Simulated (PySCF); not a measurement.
Several molecules and their computed UV-vis stick spectra, shuffled. Theory: TDDFT PBE0/def2-SVPD, vertical, gas phase, core orbitals frozen in the response (PySCF 2.14.0, density-fitted response routines). Geometries: GFN2-xTB; one conformer of each isolated species. Triplets are in the Tamm–Dancoff approximation.

A. `N#C[C@H]1CC/C(=C\Cl)C1`
B. `OCC1COC1`
C. `CC/C=C\C(Cl)=C\C#N`
D. `c1c(CN)cc(cc1)Cl`
E. `CC#CC#CCCl`

Lowest singlet levels (six at most, fewer where fewer were computed) with oscillator strengths:

1. 6.64 eV (f 0.008); 6.94 eV (f 0.010); 7.17 eV (f 0.008); 7.39 eV (f 0.002); 7.61 eV (f 0.001); 7.71 eV (f 0.022); T1 6.44 eV
2. 6.31 eV (f 0.291); 6.40 eV (f 0.029); 6.48 eV (f 0.025); 7.09 eV (f 0.001); 7.11 eV (f 0.002); 7.33 eV (f 0.006); T1 3.96 eV
3. 5.13 eV (f 0.007); 5.39 eV (f 0.076); 5.62 eV (f 0.014); 5.95 eV (f 0.110); 6.35 eV (f 0.017); 6.51 eV (f 0.003); T1 3.97 eV
4. 4.33 eV (f 0.000); 4.73 eV (f 0.036); 4.94 eV (f 0.000); 6.20 eV (f 0.001); 6.27 eV (f 0.209); 6.51 eV (f 0.292); T1 3.63 eV
5. 4.74 eV (f 0.396); 5.48 eV (f 0.062); 5.78 eV (f 0.013); 5.99 eV (f 0.001); 6.30 eV (f 0.073); 6.56 eV (f 0.003); T1 2.83 eV

Problem. Match each spectrum to its molecule.

Solution. 1 = B, 2 = A, 3 = D, 4 = E, 5 = C.
- A: S1 at 6.31 eV, HOMO→LUMO (85%); Löwdin shares by element: HOMO carbon 59% or more, chlorine 27%; LUMO carbon 62% or more, chlorine 9% (atoms not listed hold the other 29%); HOMO -7.31 and LUMO -0.49 eV.
- B: S1 at 6.64 eV, HOMO→LUMO (79%), HOMO→LUMO+1 (15%); Löwdin shares by element: HOMO oxygen 56% or more, carbon 19% or more, hydrogen 5% or more (atoms not listed hold the other 19%); LUMO carbon 25% or more, oxygen 16% or more, hydrogen 11% or more (atoms not listed hold the other 48%); HOMO -7.41 and LUMO 0.47 eV.
- C: S1 at 4.74 eV, HOMO→LUMO (97%); Löwdin shares by element: HOMO carbon 49% or more, nitrogen 13% (atoms not listed hold the other 38%); LUMO carbon 55% or more, nitrogen 11% (atoms not listed hold the other 34%); HOMO -7.46 and LUMO -2.28 eV.
- D: S1 at 5.13 eV, HOMO→LUMO (68%), HOMO-1→LUMO+1 (19%); Löwdin shares by element: HOMO nitrogen 45%, carbon 27% or more (atoms not listed hold the other 28%); LUMO carbon 67% or more (atoms not listed hold the other 33%); HOMO -6.94 and LUMO -0.67 eV.
- E: S1 at 4.33 eV, HOMO→LUMO (95%); Löwdin shares by element: HOMO carbon 83% or more (atoms not listed hold the other 17%); LUMO carbon 47% or more, chlorine 21% (atoms not listed hold the other 32%); HOMO -7.13 and LUMO -1.15 eV.

Without π bonds the low states may be Rydberg-like; a valence basis with one diffuse set may place them up to an eV too high.

Run times: 5 timed runs behind this (TDDFT PBE0/def2-SVPD; inputs of 12 to 17 atoms) took 21 to 52 s of wall time each (median 50 s), on one thread of various AMD EPYC and Arm Neoverse processors. The hosts were shared with other jobs, which can slow a run.
